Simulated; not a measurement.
Minus the highest occupied eigenvalue as an estimate of the ionisation energy, Bk40+ to Bk59+. The LB94 potential has the -1/r tail that LDA and GGA lack but no energy functional. All-electron calculation, scalar-relativistic Kohn-Sham, LB94 model potential, spin-polarised, spherical densities, finite nucleus; open shells are filled with parallel spins first (spin-orbit coupling, left out, can overturn this in heavy ions); Fermi nuclear charge, rms radius 5.82 fm (estimated from 0.836 A^(1/3) + 0.57 fm). Program: a radial shooting solver on a logarithmic mesh with Libxc functionals.

| species | configuration | HOMO | -e(HOMO) (eV) | <r> (bohr) | IE, NIST (eV) | kind |
|---|---|---|---|---|---|---|
| Bk40+ | [Kr] 4d10 4f11 | 4f down | 1879.2 | 0.299 | 1800 | theory |
| Bk41+ | [Kr] 4d10 4f10 | 4f down | 1952.2 | 0.296 | 1890 | theory |
| Bk42+ | [Kr] 4d10 4f9 | 4f down | 2026.2 | 0.293 | 1970 | theory |
| Bk43+ | [Kr] 4d10 4f8 | 4f down | 2101.2 | 0.291 | 2050 | theory |
| Bk44+ | [Kr] 4d10 4f7 | 4f up | 2190.8 | 0.288 | 2140 | theory |
| Bk45+ | [Kr] 4d10 4f6 | 4f up | 2268.4 | 0.285 | 2240 | theory |
| Bk46+ | [Kr] 4d10 4f5 | 4f up | 2347.0 | 0.283 | 2320 | theory |
| Bk47+ | [Kr] 4d10 4f4 | 4f up | 2426.6 | 0.280 | 2410 | theory |
| Bk48+ | [Kr] 4d10 4f3 | 4f up | 2507.1 | 0.278 | 2490 | theory |
| Bk49+ | [Kr] 4d10 4f2 | 4f up | 2588.5 | 0.276 | 2580 | theory |
| Bk50+ | [Kr] 4d10 4f1 | 4f up | 2670.9 | 0.273 | 2670 | theory |
| Bk51+ | [Kr] 4d10 | 4d | 3109.4 | 0.295 | 3080 | theory |
| Bk52+ | [Kr] 4d9 | 4d down | 3186.6 | 0.294 | 3154 | theory |
| Bk53+ | [Kr] 4d8 | 4d down | 3264.4 | 0.292 | 3232 | theory |
| Bk54+ | [Kr] 4d7 | 4d down | 3342.8 | 0.290 | 3315 | theory |
| Bk55+ | [Kr] 4d6 | 4d down | 3421.8 | 0.289 | 3393 | theory |
| Bk56+ | [Kr] 4d5 | 4d up | 3512.4 | 0.288 | 3469 | theory |
| Bk57+ | [Kr] 4d4 | 4d up | 3592.8 | 0.286 | 3630 | theory |
| Bk58+ | [Kr] 4d3 | 4d up | 3673.8 | 0.284 | 3709 | theory |
| Bk59+ | [Kr] 4d2 | 4d up | 3755.4 | 0.283 | 3797 | theory |

Reference values: NIST Atomic Spectra Database (exp. = measured, semi-emp. = semi-empirical, theory = theoretical value adopted there). Open shells are spherical and high-spin; term and fine-structure splittings are not resolved. Spin-orbit splitting is averaged out at the scalar-relativistic level.

Timing: 20 timed runs behind this took 0.23 to 0.29 s of wall time each (median 0.26 s), on one thread (processor not recorded).
